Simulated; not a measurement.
Results of a calculation; reference values are marked as such.
All-electron atom: Ne I in [Ne]. Level of theory: scalar-relativistic Kohn-Sham, r2SCAN, spin-polarised, spherical densities, finite nucleus; meta-GGA in the generalised Kohn-Sham scheme; Fermi nuclear charge, rms radius 3.0055 fm (a radial shooting solver on a logarithmic mesh with Libxc functionals).

Unscreened Slater integrals over Kohn-Sham orbitals (hartree). They are taken over the spin-up orbitals.

| integral | value |
|---|---|
| F0(2p,2p) | 0.96459 |
| F2(2p,2p) | 0.42326 |
| F0(2p,2s) | 0.98824 |
| G1(2p,2s) | 0.59343 |
| F0(2p,1s) | 1.4198 |
| G1(2p,1s) | 0.15090 |
| F0(2s,2s) | 1.0195 |
| F0(2s,1s) | 1.4587 |
| G0(2s,1s) | 0.10539 |
| F0(1s,1s) | 5.9692 |

Time and hardware: the run behind this took 0.13 s on one thread (processor not recorded).
